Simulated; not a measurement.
Hs I, 108 electrons, occupied as [Rn] 5f14 6d6 7s2 (the NIST ground configuration). Method: Dirac Kohn-Sham, BP86, spin-unpolarised, spherical densities, point nucleus; open shells fill j = l - 1/2 first; computed with a radial shooting solver on a logarithmic mesh with Libxc functionals. Some entries of the table are withheld. Estimate them.

orbital,occ.,eigenvalue (eV),r(max) (bohr)
1s1/2,2,-174511.8,0.005743
2s1/2,2,-34833.71,0.03694
2p1/2,2,-33706.25,0.02477
2p3/2,4,-24836.58,0.03612
3s1/2,2,-9224.304,0.1059
3p1/2,2,-8722.755,(1)
3p3/2,4,-6595.118,(2)
3d3/2,4,-5875.146,0.09032
3d5/2,6,-5497.007,0.09580
4s1/2,2,-2572.761,0.2348
4p1/2,2,-2338.954,(3)
4p3/2,4,-1741.915,(4)
4d3/2,4,-1395.823,(5)
4d5/2,6,-1296.260,(6)
4f5/2,6,-841.1021,0.2199
4f7/2,8,-812.2804,0.2244
5s1/2,2,-636.9703,0.4707
5p1/2,2,-536.6984,0.4776
5p3/2,4,-371.2398,0.5558
5d3/2,4,-230.2654,0.5786
5d5/2,6,-206.5191,0.6014
6s1/2,2,-104.1389,0.9530
6p1/2,2,-70.8498,1.013
5f5/2,6,-44.1054,0.6646
6p3/2,4,-40.3510,1.218
5f7/2,8,-39.6238,0.6783
7s1/2,2,-7.7639,2.358
6d3/2,4,-6.1234,1.547
6d5/2,2,-4.2573,1.657

Answer. 
(1) 3p1/2 r(max) (bohr): 0.09701
(2) 3p3/2 r(max) (bohr): 0.1191
(3) 4p1/2 r(max) (bohr): 0.2298
(4) 4p3/2 r(max) (bohr): 0.2706
(5) 4d3/2 r(max) (bohr): 0.2567
(6) 4d5/2 r(max) (bohr): 0.2674

The calculation behind this took 0.36 s (wall time) on one thread (processor not recorded).
